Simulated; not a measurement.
Reactions of CH5BF2Si (`CB[SiH](F)F`).

Isolated molecules relaxed with PBE0-D4/def2-TZVP; ΔE leaves out vibrations. CCSD(T)/CBS adds triple-zeta CCSD(T) − MP2 to the extrapolated MP2 energy (def2 sets, frozen cores). This one scheme is used for every species. Functionals use def2-TZVPP. One conformer a species, not always the lowest.

```
                                                            reaction  r2SCAN-D4 (kJ/mol)  PBE-D4 (kJ/mol)  ωB97X-V (kJ/mol)  ωB97M-V (kJ/mol)
          `CB[SiH](F)F` + `O[SiH](O)F` → `CBO[SiH](O)F` + `F[SiH2]F`                -164             -152              -162              -167
         `CB[SiH](F)F` + `O[SiH](O)O` → `O[SiH](O)O[SiH](F)F` + `BC`                -164             -142              -162              -167
`CB[SiH](F)F` + `[OH][AlH][CH2]F` → `C[O][AlH][CH2]F` + `B[SiH](F)F`                 119              120               110               116
                         `CB[SiH](F)F` + CH₃OH → `CBCO` + `F[SiH2]F`                 -31              -25               -29               -34
                     `CB[SiH](F)F` + `C=NO` → `C=N[SiH](F)F` + `CBO`                -388             -362              -385              -399
                        `CB[SiH](F)F` + ethane → `CBCC` + `F[SiH2]F`                 -25              -18               -24               -29
           `CB[SiH](F)F` + `S[SiH2]Cl` → `F[SiH](F)S[SiH2]Cl` + `BC`                 -93              -84               -88               -94
  `CB[SiH](F)F` + `[CH3][AlH][OH]` → `[CH3][AlH][O][SiH](F)F` + `BC`                -174             -151              -172              -178
             `CB[SiH](F)F` + `C[SiH2]N` → `CB[SiH2]N` + `C[SiH](F)F`                 -18              -16               -14               -15
 `CB[SiH](F)F` + `N[SiH2]S[SiH3]` → `F[SiH](F)S[SiH3]` + `CB[SiH2]N`                   0                2                 2                 2
```

(1) Give the CCSD(T)/CBS values in the same order. (An estimate is asked.)

Largest T1 diagnostic: 0.014, for `C=NO`.

## Answers

(1) Computed: -166, -167, 116, -30, -400, -27, -92, -178, -15, 3 kJ/mol.

Wall times of runs on species here (5 to 13 atoms): PBE-D4/def2-TZVPP single point (26 runs), 0.55 to 3.6 s each on 2 to 4 threads, plus one NVIDIA H100 GPU for one of the runs; PBE0-D4/def2-TZVP vibrational analysis (20 runs), 4.1 s to 3.1 min each on 2 to 4 threads, plus one NVIDIA H100 GPU for one of the runs. They ran on various AMD EPYC, Arm Neoverse and Intel Xeon processors (where recorded). Some hosts and some GPUs were shared with other jobs. The program was a development build.
